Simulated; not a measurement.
Reactions of `[BH2][AlH][OH]`.

Computed with an electronic-structure code on PBE0-D4/def2-TZVP structures; ΔE is electronic, products minus reactants. CCSD(T)/CBS adds triple-zeta CCSD(T) − MP2 to the extrapolated MP2 energy (def2 sets, frozen cores). This one scheme is used for every species. DFT in def2-TZVPP. B3LYP here is the variant with VWN-RPA as its local correlation; programs differ in this. def2 core potentials past Kr. For Sb, Se, Te outer-core shells are correlated without core-valence functions, which leaves a few kJ/mol of doubt a bond. Scalar relativity is left out up to krypton. Each species was taken in one conformer, which may not be the lowest.

| reaction | CCSD(T)/CBS(def2) (eV) |
| --- | --- |
| `[BH2][AlH][OH]` + `COCC#N` → `N#[C][AlH][OH]` + `BCOC` | -1.26 |
| `[BH2][AlH][OH]` + `COC[SeH]` → `[OH][AlH][BH][SeH]` + dimethyl ether | ? |
| `[BH2][AlH][OH]` + `C[BH][SbH2]` → `[BH2][AlH][SbH2]` + `CBO` | ? |
| `[BH2][AlH][OH]` + `Cl[SiH]1N[SiH2]1` → `BN1[SiH2][SiH]1Cl` + `[OH][AlH2]` | -1.52 |
| `[BH2][AlH][OH]` + `CNC[TeH]` → `BNC[TeH]` + `[CH3][AlH][OH]` | -2.73 |
| `[BH2][AlH][OH]` + `N[SiH2][TeH]` → `B[Te][SiH2]N` + `[OH][AlH2]` | -1.10 |

Question: Fill in the missing values. (Estimate.)

Answer: The calculation gave: `[BH2][AlH][OH]` + `COC[SeH]` → `[OH][AlH][BH][SeH]` + dimethyl ether: -1.55 eV; `[BH2][AlH][OH]` + `C[BH][SbH2]` → `[BH2][AlH][SbH2]` + `CBO`: -0.66 eV.

Largest T1 diagnostic: 0.014, for `[OH][AlH][BH][SeH]`.

Wall times of runs on species here (5 to 11 atoms): PBE0-D4/def2-TZVPP single point (18 runs), 0.7 to 5.5 s each; PBE0-D4/def2-TZVP vibrational analysis (16 runs), 22 s to 5.5 min each. They ran on 2 to 4 threads of various AMD EPYC, Arm Neoverse and Intel Xeon processors (where recorded). Some hosts were shared with other jobs. The program was a development build.
